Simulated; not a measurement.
Calculated with an electronic-structure code (gas phase, PBE0-D4/def2-TZVP geometries, no zero-point term in ΔE). CCSD(T)/CBS is the MP2 limit (def2-TZVPP, def2-QZVPP) plus CCSD(T) − MP2 in def2-TZVPP, frozen cores. This one scheme is used for every species. DFT in def2-TZVPP. For Br outer-core shells are correlated without core-valence functions, which leaves a few kJ/mol of doubt a bond. Scalar relativity is left out up to krypton. One conformer a species, not always the lowest.

Consider the ligand exchange at a B–N bond: `COB(C)N` + HBr → `COB(C)Br` + NH₃.

| level | ΔE (kcal/mol) |
| --- | --- |
| PBE | 2.8 |
| SCS-MP2/def2-TZVPP | 2.7 |

(1) What does CCSD(T)/CBS give? (Best estimate.)

Largest T1 diagnostic among the species: 0.011.

## Answers

(1) The program gave: +2.3 kcal/mol. The listed levels differ from it by 0.5, 0.4 kcal/mol.

In def2-TZVPP, CCSD(T) changes the Hartree–Fock value by −1.8 kcal/mol (the triples alone add −0.6 kcal/mol) and MP2 changes it by −3.2 kcal/mol.

CCSD(T)/CBS has its own doubt, a few kJ/mol and more with outer-core shells, so smaller differences from it don't rank the levels.

Wall-clock times of runs on species here: MP2/def2-QZVPP single point (2 runs), 32 to 47 s each. They ran on 2 to 4 threads of AMD EPYC 7R13 (where recorded), plus one NVIDIA H100 GPU for one of the runs. Some shared hosts and GPUs; development build.
